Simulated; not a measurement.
Reactions of CH3BClF, SMILES `FCBCl`.

Program: an electronic-structure code. Geometries: PBE0-D4/def2-TZVP. ΔE: electronic, gas phase. CCSD(T)/CBS is the MP2 limit (def2-TZVPP, def2-QZVPP) plus CCSD(T) − MP2 in def2-TZVPP, frozen cores. This one scheme is used for every species. Double bonds are as drawn, so ΔE can hold a change between cis and trans. DFT in def2-TZVPP. Elements past krypton have def2 core potentials. For I, In, Se, Sn outer-core shells are correlated without core-valence functions, which leaves a few kJ/mol of doubt a bond. Scalar relativity is left out up to krypton. One conformer a species, not always the lowest. Close contacts that the SMILES don't draw, and that count in the energies: O···B 1.66 Å in `BC(O)O`; O···B 1.70 Å in `BC(O)OBCl`; Cl···B 2.15 Å in `BC(F)Cl`.

| reaction | ωB97X-V (kcal/mol) | B2PLYP (kcal/mol) | CCSD(T)/CBS(def2) (kcal/mol) |
| --- | --- | --- | --- |
| `FCBCl` + `C[SeH]` → `C[Se]BCl` + `CF` | -18.0 | -19.5 | -20.6 |
| `FCBCl` + NH₃ → `NCBCl` + H–F | -2.8 | -2.8 | -5.4 |
| `FCBCl` + `C=C` → `BCl` + `C=CCF` | 5.3 | 5.5 | 5.4 |
| `FCBCl` + `N[Si](N)(F)F` → `NBCF` + `N[Si](F)(F)Cl` | -17.9 | -18.0 | -17.7 |
| `FCBCl` + H₂S → `SBCl` + `CF` | -19.1 | -20.2 | -20.1 |
| `FCBCl` + `BC(O)O` → `BC(O)OBCl` + `CF` | -30.0 | -31.0 | -30.8 |
| `FCBCl` → `BC(F)Cl` | 34.3 | 34.4 | 34.2 |
| `FCBCl` + `[SiH3]/N=[CH]\[SnH3]` → `FC[BH][SnH3]` + `[SiH3]/N=C/Cl` | 21.9 | 22.4 | 23.1 |
| `FCBCl` + `[CH3][In]([NH2])[NH2]` → `CBCF` + `[NH2][In]([NH2])[Cl]` | -13.2 | -12.4 | -11.9 |
| `FCBCl` + HI → `FCBI` + HCl | 6.3 | 5.9 | 4.2 |

Largest T1 diagnostic: 0.015, for `[SiH3]/N=[CH]\[SnH3]`.

Wall times of runs on species here (2 to 11 atoms): PBE0-D4/def2-TZVPP single point (27 runs), 0.15 to 12 s each; PBE0-D4/def2-TZVP vibrational analysis (24 runs), 1.2 s to 6.4 min each. They ran on 2 to 4 threads of various AMD EPYC, Arm Neoverse and Intel Xeon processors (where recorded). Some hosts were shared, so the times are rough. The program was a development build.
